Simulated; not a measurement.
A set of 12 reactions (group exchange), with CCSD(T)/CBS values in kJ/mol:

```tsv
reaction	ΔE
`F[SiH]([SiH3])Cl` + `CC(=N)CI` → `CC(=N)C[SiH3]` + `F[SiH](Cl)I`	-125.4
`[AlH2][CH2]C(Cl)Cl` + `CCF` → `C[CH](F)[AlH2]` + `CC(Cl)Cl`	47.3
`CC#CCCC` + `CC` → `CC#CCCCC` + CH₄	-9.5
`CO[Si](N)(F)[SiH3]` + `F/C=C/Cl` → `N[Si](F)(F)[SiH3]` + `CO/C=C/Cl`	-67.4
`CC[SiH2]N` + `CS[SiH](F)S` → `N[SiH2][SiH](F)S` + `CCSC`	105.5
`BN(B)CC=C` + `F[SiH](Cl)Cl` → `C=C[Si](F)(Cl)Cl` + `BN(B)C`	-35.3
`C#CCC(C)=O` + CH₄ → `CCC(C)=O` + `C#C`	19.7
`C[Si](O)(S)BF` + `FCCl` → `FBC(F)Cl` + `C[SiH](O)S`	-31.3
`[F][AlH][PH2]` + `BC` → `C[BH][AlH][F]` + PH₃	81.1
`[SiH3][NH][AlH][SiH2]Cl` + `CCl` → `ClC[SiH2]Cl` + `[AlH2][NH][SiH3]`	6.2
`CCB(O)BCl` + `CF` → `FCBCl` + `CCBO`	-22.1
`C=N/C=N/[SiH3]` + `CC1(F)C=C1` → `CC1(F)C=C1[SiH3]` + `C=NC=N`	14.4
```

Computed with an electronic-structure code on PBE0-D4/def2-TZVP structures; ΔE is electronic, products minus reactants. CCSD(T)/CBS is the MP2 limit (def2-TZVPP, def2-QZVPP) plus CCSD(T) − MP2 in def2-TZVPP, frozen cores. This one scheme is used for every species. Double bonds are as drawn, so ΔE can hold a change between cis and trans. DFT in def2-TZVPP. def2 core potentials past Kr. For I outer-core shells are correlated without core-valence functions, which leaves a few kJ/mol of doubt a bond. Each species was taken in one conformer, which may not be the lowest. Close contacts that the SMILES don't draw, and that count in the energies: Cl···Al 2.53 Å in `[AlH2][CH2]C(Cl)Cl`.

(1) Give the mean, mean absolute and largest difference (level minus CCSD(T)/CBS, kJ/mol) for: PBE-D4, r2SCAN-D4, PBE0-D4, ωB97X-V, ωB97M-V, B2PLYP, PBE, HF/def2-TZVPP, SCS-MP2/def2-TZVPP, CCSD/def2-TZVPP, HF/def2-QZVPP, MP2/def2-QZVPP, MP2/CBS(def2), CCSD/CBS(def2). (Estimate.)

The largest T1 diagnostic in the set is 0.015, for `C=N/C=N/[SiH3]` (customary mark 0.02).

CCSD(T)/CBS is a level of theory with its own doubt, and the functionals carry their triple-zeta basis error, so these figures describe this set and don't rank the functionals.

Results:

(1) Computed: 
```json
{"level": "PBE-D4", "mean": "2.0", "mean absolute": "6.0", "largest": "-15.1"}
{"level": "r2SCAN-D4", "mean": "0.8", "mean absolute": "3.5", "largest": "9.3"}
{"level": "PBE0-D4", "mean": "1.5", "mean absolute": "4.0", "largest": "10.5"}
{"level": "ωB97X-V", "mean": "-0.1", "mean absolute": "2.3", "largest": "-4.4"}
{"level": "ωB97M-V", "mean": "-1.2", "mean absolute": "3.9", "largest": "-8.8"}
{"level": "B2PLYP", "mean": "-0.5", "mean absolute": "2.4", "largest": "-6.8"}
{"level": "PBE", "mean": "1.2", "mean absolute": "5.8", "largest": "-14.8"}
{"level": "HF/def2-TZVPP", "mean": "-1.8", "mean absolute": "5.6", "largest": "-12.5"}
{"level": "SCS-MP2/def2-TZVPP", "mean": "-0.3", "mean absolute": "2.3", "largest": "-7.0"}
{"level": "CCSD/def2-TZVPP", "mean": "-0.2", "mean absolute": "1.4", "largest": "-3.6"}
{"level": "HF/def2-QZVPP", "mean": "-1.9", "mean absolute": "5.9", "largest": "-12.8"}
{"level": "MP2/def2-QZVPP", "mean": "-0.2", "mean absolute": "4.8", "largest": "-10.4"}
{"level": "MP2/CBS(def2)", "mean": "-0.3", "mean absolute": "4.9", "largest": "-11.7"}
{"level": "CCSD/CBS(def2)", "mean": "-0.5", "mean absolute": "1.2", "largest": "-3.7"}
```

Wall times of runs on species here (4 to 19 atoms): PBE-D4/def2-TZVPP single point (47 runs), 0.3 to 6.5 s each on 2 to 4 threads, plus one NVIDIA H100 GPU for 4 of the runs; r2SCAN-D4/def2-TZVPP single point (47 runs), 0.6 to 9.5 s each on 2 to 4 threads, plus one NVIDIA H100 GPU for 4 of the runs; B97M-V/def2-TZVPP single point (39 runs), 0.85 to 16 s each on 2 to 4 threads, plus one NVIDIA H100 GPU for 2 of the runs; CCSD(T)/def2-QZVPP single point (9 runs), 4.8 s to 4.8 min each on 2 to 4 threads, plus one NVIDIA H100 GPU for 2 of the runs; PBE0-D4/def2-TZVP relaxation (46 runs), 0.85 to 79 s each on 2 to 4 threads, plus one NVIDIA H100 GPU for 4 of the runs; PBE0-D4/def2-TZVP vibrational analysis (38 runs), 1.7 s to 4 min each on 2 to 4 threads, plus one NVIDIA H100 GPU for one of the runs. They ran on various AMD EPYC, Arm Neoverse and Intel Xeon processors (where recorded). Some hosts and some GPUs were shared, and the program was a development build.
